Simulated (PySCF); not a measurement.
A side-by-side comparison of computed properties.

First species: C6H14OSi.
Numbering: `[CH2:1]=[C:2]([O:3][SiH3:4])[C:5]([CH3:6])([CH3:7])[CH3:8]` (hydrogens: H9, H10 on C1; H11, H12, H13 on Si4; H14, H15, H16 on C6; H17, H18, H19 on C7; H20, H21, H22 on C8)

Second species: C2H7ClSi.
SMILES: `[SiH3]CCCl`

Levels: wB97X-D/def2-SVPD for dipole moment, HOMO energy, LUMO energy, HOMO–LUMO gap, static isotropic polarisability and electronic spatial extent ⟨r²⟩ about the centre of nuclear charge; TDDFT wB97X-D/def2-SVPD for lowest singlet excitation; TDA wB97X-D/def2-SVPD for lowest triplet excitation (Tamm–Dancoff); ΔSCF wB97X-D/def2-SVPD for vertical ionisation energy; PBE0-D3(BJ)/def2-SVP for rotational constant A and rotational constant C. Geometries: PBE0-D3(BJ)/def2-SVP. All species are isolated and taken at one optimised geometry, non-relativistic unless stated. Electronic properties by PySCF.

Dipoles, sizes and rotational constants follow the conformer. The torsions of the flexible species, by atom-mapped SMILES:
- `[CH2:1]=[C:2]([O:3][SiH3:4])[C:5]([CH3:6])([CH3:7])[CH3:8]`: C1–C2–O3–Si4 -1°, C1–C2–C5–C6 -121°
- `[SiH3:1][CH2:2][CH2:3][Cl:4]`: Si1–C2–C3–Cl4 180°

```json
{"property": "dipole moment", "column X": "0.09 D", "column Y": "1.70 D"}
{"property": "HOMO energy", "column X": "-8.63 eV", "column Y": "-10.31 eV"}
{"property": "LUMO energy", "column X": "1.90 eV", "column Y": "1.71 eV"}
{"property": "HOMO–LUMO gap", "column X": "10.53 eV", "column Y": "12.02 eV"}
{"property": "lowest singlet excitation", "column X": "6.39 eV", "column Y": "7.28 eV"}
{"property": "lowest triplet excitation (Tamm–Dancoff)", "column X": "4.48 eV", "column Y": "6.66 eV"}
{"property": "static isotropic polarisability", "column X": "103.3 au", "column Y": "68.8 au"}
{"property": "vertical ionisation energy", "column X": "8.71 eV", "column Y": "10.80 eV"}
{"property": "electronic spatial extent ⟨r²⟩ about the centre of nuclear charge", "column X": "1432 bohr²", "column Y": "816 bohr²"}
{"property": "rotational constant A", "column X": "2.959 GHz", "column Y": "22.484 GHz"}
{"property": "rotational constant C", "column X": "0.923 GHz", "column Y": "1.392 GHz"}
```

Question: Which column belongs to which species?

Answer: Column X is the first species and column Y the second. The first has 22 atoms and 72 electrons, the second 11 and 50.

Question: How does each property change from the first species to the second?

Answer: dipole moment +1.61 D; HOMO energy -1.68 eV; LUMO energy -0.19 eV; HOMO–LUMO gap +1.49 eV; lowest singlet excitation +0.89 eV; lowest triplet excitation (Tamm–Dancoff) +2.18 eV; static isotropic polarisability -34.5 au; vertical ionisation energy +2.09 eV; electronic spatial extent ⟨r²⟩ about the centre of nuclear charge -616 bohr²; rotational constant A +19.525 GHz; rotational constant C +0.469 GHz.

On the first: The 10 singlets span 6.39 to 8.39 eV, and their oscillator strengths add up to 0.38. The polarisability is 15.31 Å³ as a volume (1 au = 0.148185 Å³), or 1.43 au for each of the 72 electrons.

On the second: The polarisability is 10.19 Å³ as a volume (1 au = 0.148185 Å³), or 1.38 au for each of the 50 electrons. A dipole of 1.70 D is allowed in Cs, and pure rotational transitions are dipole-allowed.

Wall times with 11 to 22 atoms in the input: PBE0-D3(BJ)/def2-SVP geometry optimisation (2 runs), 12 s to 3.4 min each; TDDFT wB97X-D/def2-SVPD (2 runs), 65 s to 5.6 min each. They ran on one thread of Arm Neoverse N1 (where recorded). The times give a sense of scale, and aren't a controlled comparison. Some hosts were shared with other jobs.
